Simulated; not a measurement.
Reactions of FH₅NPSi, SMILES `N[SiH](F)P`.

Gas-phase electronic energies from the program, PBE0-D4/def2-TZVP geometries. CBS: MP2 limit from def2 TZ/QZ plus the TZ coupled-cluster correction, frozen cores. This one scheme is used for every species, atoms too. Functionals use def2-TZVPP. B3LYP here is the variant with VWN-RPA as its local correlation; programs differ in this. No spin–orbit coupling; open shells (•) take unrestricted orbitals. Spin–orbit coupling would lower the free atoms: a little for F, Si. For Ge outer-core shells are correlated without core-valence functions, so the limit isn't a true one: a few kJ/mol of doubt a bond, and 10 to 20 or more in all where bonds break to atoms. Scalar relativity is left out up to krypton. One conformer a species, not always the lowest.

```
                                                                        reaction  B3LYP-D4 (kcal/mol)  CCSD(T)/CBS(def2) (kcal/mol)
                                            `N[SiH](F)P` + H₂ → `N[SiH2]F` + PH₃                  0.2                           0.4
                  `N[SiH](F)P` + `N[SiH](N)Cl` → `N[Si@H](F)N[Si@@H](N)Cl` + PH₃                -14.0                         -13.7
                                   `N[SiH](F)P` + SiH₄ → `F[SiH]([SiH3])P` + NH₃                 18.1                          18.3
                            `N[SiH](F)P` + dimethylamine → `CN(C)P` + `N[SiH2]F`                  8.5                           8.8
                                        `N[SiH](F)P` → F• + 5 H• + N• + P• + Si•                718.1                         717.3
`N[SiH](F)P` + `[OH][GeH2][CH2][SiH3]` → `[SiH3][CH2][GeH2][PH2]` + `N[SiH](O)F`                -22.4                         -22.9
                                                   `N[SiH](F)P` → `N[Si]F` + PH₃                 34.6                          37.2
                                `N[SiH](F)P` + silanol → `[SiH3]OP` + `N[SiH2]F`                  7.2                           8.4
             `N[SiH](F)P` + `O[SiH2]O[SiH2]F` → `O[SiH2]OP` + `N[SiH](F)[SiH2]F`                 42.3                          44.7
                            `N[SiH](F)P` + `O[SiH2]O` → `O[SiH2]OP` + `N[SiH2]F`                  7.7                           8.9
```

Largest T1 diagnostic: 0.014, for `N[Si]F`.

Wall times of runs on species here (2 to 14 atoms): PBE0-D4/def2-TZVPP single point (21 runs), 0.05 to 8.1 s each on 2 to 4 threads, plus one NVIDIA H100 GPU for one of the runs; B3LYP-D4/def2-TZVPP single point (21 runs), 0.1 to 12 s each on 2 to 4 threads, plus one NVIDIA H100 GPU for one of the runs; CCSD(T)/def2-TZVPP single point (21 runs), 0.1 s to 7.1 min each on 2 to 4 threads, plus one NVIDIA H100 GPU for 2 of the runs; PBE0-D4/def2-TZVP vibrational analysis (18 runs), 0.15 s to 3.6 min each on 2 to 4 threads. They ran on various AMD EPYC and Arm Neoverse processors (where recorded). Some hosts and some GPUs were shared, and the program was a development build.
